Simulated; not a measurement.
All-electron atom: the phosphorus ion P4+ in [Ne] 3s1. Method: scalar-relativistic Kohn-Sham, PBE, spin-unpolarised, spherical densities, finite nucleus; Fermi nuclear charge, rms radius 3.1889 fm; computed with a radial shooting solver on a logarithmic mesh with Libxc functionals.

Local quantities along the radius. ELF = 1/(1 + alpha^2) is the electron localisation function; alpha = (tau - tau_W)/tau_unif compares the Pauli kinetic energy density with that of the uniform gas; 4 pi r^2 rho is in e/bohr; s = |grad rho|/(2 (3 pi^2)^(1/3) rho^(4/3)) is the reduced gradient. tau is taken from the large components.

r (bohr),ELF,alpha,4 pi r^2 rho,s
0.004743,1.000,0.009720,0.5556,0.4205
0.005305,1.000,0.009903,0.6825,0.4195
0.005981,1.000,0.01014,0.8490,0.4191
0.006744,1.000,0.01042,1.053,0.4194
0.007543,1.000,0.01074,1.285,0.4204
0.008505,1.000,0.01114,1.584,0.4222
0.009513,1.000,0.01159,1.921,0.4245
0.01073,1.000,0.01216,2.351,0.4277
0.012,1.000,0.01279,2.827,0.4316
0.01353,1.000,0.01360,3.428,0.4366
0.01525,1.000,0.01458,4.133,0.4427
0.01706,1.000,0.01570,4.891,0.4494
0.01923,1.000,0.01716,5.818,0.4579
0.02151,1.000,0.01885,6.790,0.4672
0.02426,1.000,0.02111,7.941,0.4788
0.02735,0.999,0.02400,9.193,0.4923
0.03059,0.999,0.02745,10.43,0.5069
0.03449,0.999,0.03229,11.79,0.5251
0.03858,0.999,0.03828,13.05,0.5448
0.04349,0.998,0.04698,14.33,0.5692
0.04904,0.997,0.05917,15.45,0.5976
0.05485,0.994,0.07527,16.29,0.6281
0.06185,0.990,0.1004,16.88,0.6657
0.06917,0.982,0.1352,17.09,0.7053
0.07799,0.964,0.1921,16.91,0.7522
0.08724,0.930,0.2746,16.36,0.7985
0.09836,0.854,0.4130,15.42,0.8465
0.1109,0.716,0.6298,14.23,0.8835
0.124,0.539,0.9251,13.05,0.8942
0.1399,0.361,1.331,11.90,0.8598
0.1564,0.256,1.704,11.12,0.7708
0.1764,0.215,1.912,10.77,0.6229
0.1989,0.238,1.789,11.00,0.4643
0.2224,0.319,1.460,11.72,0.3537
0.2508,0.464,1.076,12.87,0.2983
0.2805,0.612,0.7971,14.08,0.2980
0.3163,0.735,0.6002,15.19,0.3342
0.3538,0.807,0.4889,15.78,0.3890
0.3989,0.849,0.4214,15.69,0.4634
0.4497,0.867,0.3910,14.75,0.5530
0.503,0.868,0.3899,13.17,0.6535
0.5672,0.850,0.4208,10.93,0.7851
0.6344,0.804,0.4942,8.626,0.9367
0.7153,0.694,0.6646,6.249,1.134
0.8064,0.481,1.039,4.247,1.356
0.902,0.246,1.752,2.852,1.537
1.017,0.102,2.961,1.877,1.593
1.138,0.066,3.767,1.360,1.441
1.283,0.090,3.181,1.075,1.199
1.446,0.231,1.824,0.9135,1.126
1.617,0.553,0.8989,0.7780,1.275
1.824,0.865,0.3948,0.6083,1.629
2.04,0.968,0.1832,0.4364,2.135
2.3,0.993,0.08211,0.2685,2.937
2.572,0.998,0.03973,0.1488,4.089
2.9,1.000,0.01872,0.06711,6.095
3.27,1.000,0.009058,0.02501,9.593
3.658,1.000,0.004698,0.008219,15.49
4.124,1.000,0.002364,0.001989,27.69
4.613,1.000,0.001254,0.0004192,51.19

On this mesh the ELF has minima near r = 0.18, 1.1 bohr, which separate the shells, and maxima near 0.50 (0.87).

Self-consistent cycle (total energy in hartree, residual of the potential): 1: -335.525009, 7e+00; 2: -336.938394, 4e+00; 3: -337.829743, 2e-01; 4: -337.834218, 2e-01; 5: -337.836575, 2e-02; 6: -337.836630, 9e-04; 7: -337.836631, 2e-04; 8: -337.836631, 2e-06; 9: -337.836631, 1e-06; 10: -337.836631, 7e-07; 11: -337.836631, 2e-07; 12: -337.836631, 7e-08; 13: -337.836631, 1e-09.

Run time: the calculation behind this took 0.05 s on one thread (processor not recorded).
